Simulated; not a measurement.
Reactions of H8N4Sn, SMILES `[NH2][Sn]([NH2])([NH2])[NH2]`.

Calculated with an electronic-structure code (gas phase, PBE0-D4/def2-TZVP geometries, no zero-point term in ΔE). CBS: MP2 limit from def2 TZ/QZ plus the TZ coupled-cluster correction, frozen cores. This one scheme is used for every species, atoms too. DFT in def2-TZVPP. No spin–orbit coupling; open shells (•) take unrestricted orbitals. Spin–orbit coupling would lower the free atoms: strongly for Sn. Elements past krypton have def2 core potentials. For Ge, Sn outer-core shells are correlated without core-valence functions, so the limit isn't a true one: a few kJ/mol of doubt a bond, and 10 to 20 or more in all where bonds break to atoms. Scalar relativity is left out up to krypton. Each species was taken in one conformer, which may not be the lowest.

```json
{"reaction": "`[NH2][Sn]([NH2])([NH2])[NH2]` + H₂ → `[NH2][SnH]([NH2])[NH2]` + NH₃", "PBE0-D4 (kJ/mol)": "-14", "HF/CBS(def2) (kJ/mol)": "-27", "r2SCAN-D4 (kJ/mol)": "-7", "CCSD(T)/CBS(def2) (kJ/mol)": "-5"}
{"reaction": "`[NH2][Sn]([NH2])([NH2])[NH2]` + HCl → `[NH2][Sn]([NH2])([NH2])[Cl]` + NH₃", "PBE0-D4 (kJ/mol)": "-107", "HF/CBS(def2) (kJ/mol)": "-112", "r2SCAN-D4 (kJ/mol)": "-107", "CCSD(T)/CBS(def2) (kJ/mol)": "-99"}
{"reaction": "`[NH2][Sn]([NH2])([NH2])[NH2]` + H–F → `[NH2][Sn]([NH2])([NH2])[F]` + NH₃", "PBE0-D4 (kJ/mol)": "-69", "HF/CBS(def2) (kJ/mol)": "-84", "r2SCAN-D4 (kJ/mol)": "-77", "CCSD(T)/CBS(def2) (kJ/mol)": "-64"}
{"reaction": "`[NH2][Sn]([NH2])([NH2])[NH2]` → 8 H• + 4 N• + Sn•", "PBE0-D4 (kJ/mol)": "4142", "HF/CBS(def2) (kJ/mol)": "2619", "r2SCAN-D4 (kJ/mol)": "4123", "CCSD(T)/CBS(def2) (kJ/mol)": "4206"}
{"reaction": "`[NH2][Sn]([NH2])([NH2])[NH2]` + `CO[SiH2][SiH3]` → `[NH2][SnH]([NH2])[NH2]` + `CO[SiH2][SiH2]N`", "PBE0-D4 (kJ/mol)": "-26", "HF/CBS(def2) (kJ/mol)": "-27", "r2SCAN-D4 (kJ/mol)": "-24", "CCSD(T)/CBS(def2) (kJ/mol)": "-19"}
{"reaction": "`[NH2][Sn]([NH2])([NH2])[NH2]` + `F[SiH2][O][GeH3]` → `[NH2][Sn]([NH2])([NH2])[F]` + `N[SiH2][O][GeH3]`", "PBE0-D4 (kJ/mol)": "19", "HF/CBS(def2) (kJ/mol)": "25", "r2SCAN-D4 (kJ/mol)": "19", "CCSD(T)/CBS(def2) (kJ/mol)": "27"}
{"reaction": "`[NH2][Sn]([NH2])([NH2])[NH2]` + `CCF` → `[NH2][Sn]([NH2])([NH2])[F]` + `CCN`", "PBE0-D4 (kJ/mol)": "-70", "HF/CBS(def2) (kJ/mol)": "-70", "r2SCAN-D4 (kJ/mol)": "-70", "CCSD(T)/CBS(def2) (kJ/mol)": "-69"}
{"reaction": "`[NH2][Sn]([NH2])([NH2])[NH2]` + `F[SiH]1BO1` → `[NH2][SnH]([NH2])[NH2]` + `NB1O[SiH]1F`", "PBE0-D4 (kJ/mol)": "-112", "HF/CBS(def2) (kJ/mol)": "-109", "r2SCAN-D4 (kJ/mol)": "-110", "CCSD(T)/CBS(def2) (kJ/mol)": "-96"}
{"reaction": "`[NH2][Sn]([NH2])([NH2])[NH2]` → `NN` + `[NH2][Sn][NH2]`", "PBE0-D4 (kJ/mol)": "145", "HF/CBS(def2) (kJ/mol)": "140", "r2SCAN-D4 (kJ/mol)": "151", "CCSD(T)/CBS(def2) (kJ/mol)": "169"}
```

Largest T1 diagnostic: 0.016, for `[NH2][Sn][NH2]`.

Wall times of runs on species here (2 to 14 atoms): PBE0-D4/def2-TZVPP single point (18 runs), 0.05 to 6 s each on 2 to 8 threads, plus one NVIDIA H100 GPU for one of the runs; r2SCAN-D4/def2-TZVPP single point (18 runs), 0.2 to 6.5 s each on 2 to 8 threads, plus one NVIDIA H100 GPU for one of the runs; PBE0-D4/def2-TZVP relaxation (18 runs), 0.15 s to 2 min each on 2 to 8 threads, plus one NVIDIA H100 GPU for one of the runs; CCSD(T)/def2-TZVPP single point (18 runs), 0.1 s to 6.6 min each on 2 to 8 threads, plus one NVIDIA H100 GPU for one of the runs; PBE0-D4/def2-TZVP vibrational analysis (16 runs), 0.15 s to 3.4 min each on 2 to 8 threads, plus one NVIDIA H100 GPU for one of the runs. They ran on various AMD EPYC, Arm Neoverse and Intel Xeon processors (where recorded). Some hosts and some GPUs were shared, so the times are rough. The program was a development build.
